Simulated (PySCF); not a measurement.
**Steps of a relaxation of Ce(OCH3)3**

Ce(OCH3)3 (singlet in the valence; each metal's 4f electrons, 1 of them, lie in its core potential, out of spins and levels; a saddle point, relaxed within its symmetry). PySCF 2.14.0, RKS PBE0, Ce lcecp-1-SVP with ECP47, O def2-SVP, C def2-SVP, H def2-SVP; non-relativistic Hamiltonian with scalar-relativistic core potentials where named; density fitting; no spin-orbit coupling. Origin of the start: template. Columns: position (Å) and force (eV/Å). Energies are counted from the last step; some of the 5 steps are shown. Forces carry noise of the integration grid, about 0.01 to 0.03 eV/Å.

Run from Python with OMP_NUM_THREADS=4. Where DIIS fails, smearing, a level shift and second-order steps follow.
It took 66 s on 4 threads of AMD EPYC 7R43 64-Core Processor (Zen 3), with other jobs on the host, from the converged density of the start.

```xyz
16
step 0  E = 0.152 eV
Ce    0.0000    0.0000    0.0000     0.00    0.00    0.00
O     2.1399    0.0000    0.0000     1.05    0.03    0.00
C     3.5499    0.0000    0.0000    -1.88   -0.04    0.00
H     3.9132    0.5138   -0.8900     0.42    0.21   -0.34
H     3.9132    0.5138    0.8900     0.42    0.21    0.34
H     3.9132   -1.0277    0.0000     0.44   -0.41    0.00
O    -1.0699    1.8532    0.0000    -0.54    0.90    0.00
C    -1.7749    3.0743    0.0000     0.98   -1.60    0.00
H    -2.4016    3.1320   -0.8900    -0.40    0.26   -0.34
H    -2.4016    3.1320    0.8900    -0.40    0.26    0.34
H    -1.0666    3.9028    0.0000     0.13    0.59    0.00
O    -1.0700   -1.8532    0.0000    -0.49   -0.92    0.00
C    -1.7750   -3.0743    0.0000     0.90    1.65    0.00
H    -1.5116   -3.6458   -0.8900    -0.03   -0.47   -0.34
H    -1.5116   -3.6458    0.8900    -0.03   -0.47    0.34
H    -2.8466   -2.8751    0.0000    -0.57   -0.18    0.00
```

```xyz
16
step 1  E = 0.014 eV
Ce    0.0000    0.0000    0.0000     0.00    0.00    0.00
O     2.1527    0.0007    0.0000     0.20    0.01    0.00
C     3.5357   -0.0018    0.0000    -0.39    0.00    0.00
H     3.9360    0.5161   -0.8907     0.13    0.02   -0.04
H     3.9360    0.5161    0.8907     0.13    0.02    0.04
H     3.9379   -1.0314    0.0000     0.14   -0.04    0.00
O    -1.0770    1.8639    0.0000    -0.10    0.17    0.00
C    -1.7663    3.0629    0.0000     0.19   -0.33    0.00
H    -2.4149    3.1506   -0.8907    -0.08    0.11   -0.04
H    -2.4149    3.1506    0.8907    -0.08    0.11    0.04
H    -1.0757    3.9260    0.0000    -0.03    0.14    0.00
O    -1.0757   -1.8646    0.0000    -0.09   -0.18    0.00
C    -1.7694   -3.0611    0.0000     0.19    0.33    0.00
H    -1.5211   -3.6667   -0.8907    -0.05   -0.13   -0.04
H    -1.5211   -3.6667    0.8907    -0.05   -0.13    0.04
H    -2.8622   -2.8946    0.0000    -0.10   -0.10    0.00
```

```xyz
16
step 3  E = 0.000 eV
Ce    0.0000    0.0000    0.0000     0.00    0.00    0.00
O     2.1617    0.0024    0.0000     0.02    0.00    0.00
C     3.5401   -0.0015    0.0000     0.03    0.00    0.00
H     3.9588    0.5141   -0.8881     0.00    0.00    0.00
H     3.9588    0.5141    0.8881     0.00    0.00    0.00
H     3.9595   -1.0283    0.0000     0.00    0.00    0.00
O    -1.0829    1.8709    0.0000    -0.01    0.01    0.00
C    -1.7687    3.0666    0.0000    -0.02    0.03    0.00
H    -2.4246    3.1713   -0.8881     0.00    0.00    0.00
H    -2.4246    3.1713    0.8881     0.00    0.00    0.00
H    -1.0892    3.9432    0.0000     0.00    0.00    0.00
O    -1.0788   -1.8733    0.0000     0.00   -0.02    0.00
C    -1.7714   -3.0650    0.0000    -0.02   -0.03    0.00
H    -1.5342   -3.6854   -0.8881     0.00    0.00    0.00
H    -1.5342   -3.6854    0.8881     0.00    0.00    0.00
H    -2.8703   -2.9149    0.0000     0.00    0.00    0.00
```

Problem. Where does the relaxation end?

Solution. It converges at step 4 in C3h:
```xyz
16
step 4  E = 0
Ce    0.0000    0.0000    0.0000
O     2.1635    0.0034    0.0000
C     3.5426   -0.0014    0.0000
H     3.9611    0.5139   -0.8881
H     3.9611    0.5139    0.8881
H     3.9608   -1.0285    0.0000
O    -1.0847    1.8720    0.0000
C    -1.7701    3.0687    0.0000
H    -2.4256    3.1735   -0.8881
H    -2.4256    3.1735    0.8881
H    -1.0897    3.9444    0.0000
O    -1.0788   -1.8754    0.0000
C    -1.7725   -3.0673    0.0000
H    -1.5355   -3.6874   -0.8881
H    -1.5355   -3.6874    0.8881
H    -2.8711   -2.9160    0.0000
```

Problem. How did the contacts change?

Solution. 
| contact | start (Å) | end (Å) |
| --- | --- | --- |
| Ce1–O2 (OCH3) | 2.140 | 2.164 |
| Ce1–O7 (OCH3) | 2.140 | 2.164 |
| Ce1–O12 (OCH3) | 2.140 | 2.164 |


An lcecp potential fixes the number of 4f electrons, so in runs with it no electron can move into or out of that shell.
